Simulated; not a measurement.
`[CH3][SnH]([AlH2])[SiH3]` + `O/C=C/[SiH2]O` → `O[SiH2]/C=C/[SiH3]` + `[CH3][SnH]([OH])[AlH2]`  (redistribution)

Isolated molecules relaxed with PBE0-D4/def2-TZVP; ΔE leaves out vibrations. CCSD(T)/CBS is the MP2 limit (def2-TZVPP, def2-QZVPP) plus CCSD(T) − MP2 in def2-TZVPP, frozen cores. Double bonds are as drawn, so ΔE can hold a change between cis and trans. Elements past krypton have def2 core potentials. For Sn outer-core shells are correlated without core-valence functions, which leaves a few kJ/mol of doubt a bond. One conformer a species, not always the lowest.

```
                   species  CCSD(T)/CBS(def2) energy (Eh)
`[CH3][SnH]([AlH2])[SiH3]`                     -788.57268
           `O/C=C/[SiH2]O`                     -519.16824
      `O[SiH2]/C=C/[SiH3]`                     -734.27080
  `[CH3][SnH]([OH])[AlH2]`                     -573.48362
```

(1) Work out ΔE.

Largest T1 diagnostic among the species: 0.013.

Answers

(1) ΔE = (-734.27080) + (-573.48362) − (-788.57268) − (-519.16824) = -0.01350 Eh = -35.4 kJ/mol.

Wall-clock times of runs on species here (11 to 13 atoms): PBE0-D4/def2-TZVPP single point (4 runs), 2.6 to 3.5 s each; PBE0-D4/def2-TZVP vibrational analysis (2 runs), 2.9 to 3.9 min each. They ran on 4 threads of Arm Neoverse V1 or Intel Xeon Platinum 8488C (where recorded). Some hosts were shared with other jobs. The program was a development build.
